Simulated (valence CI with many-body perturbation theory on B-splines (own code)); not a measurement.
# E1 line list for Cf LXXXV

Method: valence CI with perturbative core correlation (CI+MBPT): four valence electrons over a frozen Dirac-Fock core [Ne], a basis of 11 s, 11 p, 9 d, 7 f, 5 g, 2 h, 1 i functions for each j, with the one-electron correlation potential Σ1 (screened to all orders), the two-electron term Σ2, the three-electron term Σ3, Breit, model QED; selected single and double excitations, second order for the rest (own B-spline code, finite nucleus).

The last digits are not significant, and no measured levels were compared; by estimate large intervals hold to a few tenths of a per cent, small ones and those within an open d or f shell to about a per cent.

Lines 151 to 200 of 280 in falling wavelength, among levels below 3946.9 eV, chosen from the strongest by gf and those to the six lowest levels. Wavelengths and rates use the calculated energies. Electric multipoles are in the length gauge, E1 and E2 with the static RPA response of the core. Weak lines are less certain than strong ones. Lines between different terms over intervals too small for the method are left out, as are lines whose strength nearly cancels. The highest levels of a list are the least certain.

Levels are named by their leading jj configuration (3d3/2^4 stands for four electrons in 3d with j = 3/2), which in mixed levels can hold well under half, so a name can repeat and another be missing. Letters in brackets count levels of one name in rising energy.

| λ vac (nm) | Upper | Lower | A (s⁻¹) | log gf | Branch % |
| --- | --- | --- | --- | --- | --- |
| 0.7124 | (3s 3p1/2 3p3/2 3d3/2) J=2 [b] | (3s 3p1/2^2 3p3/2) J=1 | 1.67e+12 | -1.20 | 11.3 |
| 0.7122 | (3p1/2^2 3p3/2 3d3/2) J=1 | (3s 3p1/2^2 3d3/2) J=2 | 3.94e+12 | -1.05 | 43.7 |
| 0.7110 | (3s 3p1/2 3p3/2^2) J=2 [b] | (3s^2 3p1/2 3p3/2) J=1 | 1.70e+12 | -1.19 | 12.2 |
| 0.7106 | (3p1/2^2 3p3/2^2) J=0 | (3s 3p1/2^2 3p3/2) J=1 | 1.25e+13 | -1.02 | 97.8 |
| 0.7102 | (3s 3p1/2 3p3/2 3d3/2) J=3 [b] | (3s^2 3p1/2 3d3/2) J=2 | 8.42e+12 | -0.35 | 25.3 |
| 0.7100 | (3s 3p1/2 3p3/2 3d5/2) J=2 [c] | (3s^2 3p1/2 3d5/2) J=3 | 8.40e+11 | -1.50 | 12.4 |
| 0.7098 | (3s 3p1/2 3d3/2^2) J=2 [b] | (3s 3p1/2^2 3d3/2) J=1 | 1.40e+13 | -0.28 | 97.7 |
| 0.7094 | (3s 3p1/2 3p3/2 3d5/2) J=3 [d] | (3s^2 3p1/2 3d5/2) J=3 | 1.09e+13 | -0.24 | 44.4 |
| 0.7091 | (3s 3p1/2 3p3/2^2) J=1 [a] | (3s^2 3p1/2 3p3/2) J=1 | 1.00e+13 | -0.64 | 99.0 |
| 0.7086 | (3s 3p1/2 3p3/2 3d5/2) J=2 [c] | (3s^2 3p1/2 3d5/2) J=2 | 3.75e+12 | -0.85 | 55.4 |
| 0.7080 | (3s 3p1/2 3p3/2 3d5/2) J=1 [c] | (3s^2 3p1/2 3d5/2) J=2 | 2.77e+12 | -1.20 | 62.8 |
| 0.7080 | (3s 3p1/2 3p3/2 3d5/2) J=3 [d] | (3s^2 3p1/2 3d5/2) J=2 | 1.18e+13 | -0.21 | 48.1 |
| 0.7076 | (3p1/2^2 3p3/2 3d3/2) J=1 | (3s 3p1/2^2 3d3/2) J=1 | 4.72e+12 | -0.97 | 52.4 |
| 0.7073 | (3s 3p1/2 3p3/2 3d3/2) J=1 [b] | (3s^2 3p1/2 3d3/2) J=2 | 6.22e+12 | -0.85 | 17.7 |
| 0.7070 | (3p1/2^2 3p3/2^2) J=2 | (3s 3p1/2^2 3p3/2) J=2 | 1.67e+12 | -1.20 | 15.2 |
| 0.7059 | (3s 3p1/2 3p3/2 3d3/2) J=3 [c] | (3s^2 3p1/2 3d3/2) J=2 | 3.00e+13 | 0.19 | 82.2 |
| 0.7053 | (3s 3p1/2 3p3/2^2) J=1 [b] | (3s^2 3p1/2 3p3/2) J=2 | 3.66e+13 | -0.09 | 79.9 |
| 0.7051 | (3p1/2^2 3p3/2 3d3/2) J=3 | (3s 3p1/2^2 3d3/2) J=2 | 3.38e+13 | 0.25 | 99.2 |
| 0.7051 | (3s 3p1/2 3p3/2 3d3/2) J=1 [c] | (3s^2 3p1/2 3d3/2) J=2 | 3.53e+13 | -0.10 | 88.2 |
| 0.7037 | (3s 3p1/2 3p3/2 3d3/2) J=1 [b] | (3s 3p1/2^2 3p3/2) J=1 | 1.62e+12 | -1.44 | 4.6 |
| 0.7032 | (3s 3p1/2 3p3/2 3d3/2) J=2 [c] | (3s^2 3p1/2 3d3/2) J=2 | 7.24e+12 | -0.57 | 13.4 |
| 0.7031 | (3s 3p1/2 3p3/2 3d5/2) J=2 [d] | (3s^2 3p1/2 3d5/2) J=3 | 2.96e+13 | 0.04 | 75.0 |
| 0.7017 | (3s 3p1/2 3p3/2 3d5/2) J=2 [d] | (3s^2 3p1/2 3d5/2) J=2 | 7.65e+12 | -0.55 | 19.4 |
| 0.7016 | (3s 3p1/2 3p3/2 3d3/2) J=1 [c] | (3s 3p1/2^2 3p3/2) J=1 | 2.82e+11 | -2.20 | 0.7 |
| 0.7005 | (3s 3p1/2 3p3/2^2) J=1 [b] | (3s^2 3p1/2 3p3/2) J=1 | 9.07e+12 | -0.70 | 19.8 |
| 0.6996 | (3s 3p1/2 3p3/2 3d3/2) J=2 [c] | (3s 3p1/2^2 3p3/2) J=1 | 2.28e+12 | -1.08 | 4.2 |
| 0.6996 | (3s 3p1/2 3p3/2 3d3/2) J=2 [b] | (3s 3p1/2^2 3p3/2) J=2 | 3.49e+12 | -0.89 | 23.6 |
| 0.6980 | (3s^2 3d3/2^2) J=2 | (3s^2 3p1/2 3d3/2) J=1 | 7.57e+13 | 0.44 | 72.6 |
| 0.6940 | (3s 3p1/2 3p3/2 3d3/2) J=3 [b] | (3s 3p1/2^2 3p3/2) J=2 | 2.48e+13 | 0.10 | 74.4 |
| 0.6936 | (3s^2 3p3/2 3d3/2) J=3 | (3s^2 3p1/2 3p3/2) J=2 | 2.97e+13 | 0.18 | 99.9 |
| 0.6912 | (3s 3p1/2 3p3/2 3d3/2) J=1 [b] | (3s 3p1/2^2 3p3/2) J=2 | 2.72e+13 | -0.23 | 77.2 |
| 0.6909 | (3s 3p1/2 3p3/2 3d3/2) J=2 [d] | (3s^2 3p1/2 3d3/2) J=2 | 2.13e+13 | -0.12 | 30.8 |
| 0.6899 | (3s 3p1/2 3p3/2 3d3/2) J=3 [c] | (3s 3p1/2^2 3p3/2) J=2 | 6.35e+12 | -0.50 | 17.4 |
| 0.6896 | (3s^2 3d3/2 3d5/2) J=3 | (3s^2 3p1/2 3d5/2) J=3 | 3.97e+13 | 0.30 | 65.3 |
| 0.6895 | (3s 3p1/2 3d3/2^2) J=1 [a] | (3s 3p1/2^2 3d3/2) J=2 | 2.01e+13 | -0.37 | 44.6 |
| 0.6892 | (3s 3p1/2 3p3/2 3d3/2) J=1 [c] | (3s 3p1/2^2 3p3/2) J=2 | 4.29e+12 | -1.04 | 10.7 |
| 0.6886 | (3s 3p1/2 3p3/2 3d3/2) J=1 [d] | (3s^2 3p1/2 3d3/2) J=2 | 6.40e+11 | -1.87 | 0.9 |
| 0.6883 | (3s^2 3d3/2 3d5/2) J=3 | (3s^2 3p1/2 3d5/2) J=2 | 1.97e+13 | -0.01 | 32.4 |
| 0.6875 | (3s 3p1/2 3p3/2 3d3/2) J=2 [d] | (3s 3p1/2^2 3p3/2) J=1 | 1.69e+13 | -0.22 | 24.4 |
| 0.6874 | (3s^2 3p3/2 3d3/2) J=1 | (3s^2 3p1/2 3p3/2) J=2 | 3.98e+12 | -1.07 | 6.3 |
| 0.6873 | (3s 3p1/2 3p3/2 3d3/2) J=2 [c] | (3s 3p1/2^2 3p3/2) J=2 | 4.21e+13 | 0.17 | 77.6 |
| 0.6863 | (3s^2 3p3/2 3d3/2) J=2 | (3s^2 3p1/2 3p3/2) J=2 | 5.79e+13 | 0.31 | 75.0 |
| 0.6857 | (3s^2 3d3/2 3d5/2) J=4 | (3s^2 3p1/2 3d5/2) J=3 | 4.85e+13 | 0.49 | 97.2 |
| 0.6852 | (3s 3p1/2 3d3/2^2) J=1 [b] | (3s 3p1/2^2 3d3/2) J=2 | 1.03e+13 | -0.66 | 20.1 |
| 0.6852 | (3s 3p1/2 3p3/2 3d3/2) J=1 [d] | (3s 3p1/2^2 3p3/2) J=1 | 6.68e+13 | 0.15 | 90.8 |
| 0.6852 | (3s 3p1/2 3d3/2^2) J=1 [a] | (3s 3p1/2^2 3d3/2) J=1 | 2.48e+13 | -0.28 | 55.1 |
| 0.6847 | (3s^2 3d3/2 3d5/2) J=2 | (3s^2 3p1/2 3d5/2) J=3 | 1.42e+13 | -0.30 | 23.0 |
| 0.6847 | (3s 3p1/2 3d3/2^2) J=0 | (3s 3p1/2^2 3d3/2) J=1 | 5.25e+13 | -0.43 | 99.8 |
| 0.6842 | (3s^2 3d3/2^2) J=0 [b] | (3s^2 3p1/2 3d3/2) J=1 | 1.14e+14 | -0.10 | 99.4 |
| 0.6834 | (3s 3p1/2 3d3/2^2) J=2 [c] | (3s 3p1/2^2 3d3/2) J=2 | 5.90e+13 | 0.32 | 82.7 |

Cost: the calculation behind this needed 3.1 min (wall time) on one thread of Intel Xeon 6975P-C (Granite Rapids). The host was shared with other jobs.
